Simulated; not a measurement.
Results of a calculation; reference values are marked as such.
Lv, configuration [Rn] 5f14 6d10 7s2 7p4 (a chosen configuration; the ground configuration is not known).

Code: a radial shooting solver on a logarithmic mesh with Libxc functionals. Model: Dirac Kohn-Sham, PBE, spin-unpolarised, spherical densities, finite nucleus; open shells fill j = l - 1/2 first; Fermi nuclear charge, rms radius 6.12 fm (estimated from 0.836 A^(1/3) + 0.57 fm).

Energy parts (eV):
total: -1421506.72
kinetic: 2120088.83
electron-nucleus: -4020303.40
Hartree: 499306.63
exchange-correlation: -20598.77

Orbitals (lengths in bohr, moments of r in powers of bohr):
orbital,occ.,eigenvalue (eV),<r^4>,small-component weight
1s1/2,2,-210979.2,4.950e-08,2.26e-01
2s1/2,2,-43648.39,5.759e-06,5.63e-02
2p1/2,2,-42721.21,2.895e-06,5.73e-02
2p3/2,4,-29402.78,9.979e-06,4.19e-02
3s1/2,2,-11799.36,0.0002101,1.98e-02
3p1/2,2,-11306.58,0.0001661,2.00e-02
3p3/2,4,-8066.019,0.0004037,1.54e-02
3d3/2,4,-7256.599,0.0002407,1.53e-02
3d5/2,6,-6730.128,0.0002987,1.44e-02
4s1/2,2,-3436.722,0.003929,7.80e-03
4p1/2,2,-3186.152,0.003721,7.76e-03
4p3/2,4,-2251.824,0.007926,5.99e-03
4d3/2,4,-1854.748,0.007400,5.75e-03
4d5/2,6,-1710.256,0.008811,5.41e-03
4f5/2,6,-1190.716,0.006996,5.05e-03
4f7/2,8,-1147.706,0.007584,4.90e-03
5s1/2,2,-928.1013,0.05542,3.02e-03
5p1/2,2,-812.5597,0.05925,2.92e-03
5p3/2,4,-538.1289,0.1238,2.19e-03
5d3/2,4,-367.9496,0.1580,1.95e-03
5d5/2,6,-330.1674,0.1890,1.81e-03
5f5/2,6,-127.0111,0.3489,1.38e-03
5f7/2,8,-118.4847,0.3835,1.33e-03
6s1/2,2,-187.0910,0.8755,9.58e-04
6p1/2,2,-142.9340,1.109,8.63e-04
6p3/2,4,-80.2789,2.700,5.72e-04
6d3/2,4,-27.9614,7.081,3.76e-04
6d5/2,6,-22.4235,9.504,3.29e-04
7s1/2,2,-20.0868,29.09,1.80e-04
7p1/2,2,-9.7260,66.29,1.23e-04
7p3/2,2,-3.5827,337.5,5.29e-05

The highest occupied level is 7p3/2 at -3.583 eV. The electron density at the nucleus is 5.052e+07 e/bohr^3.

Timing: the calculation behind this took 0.27 s (wall time) on one thread (processor not recorded).
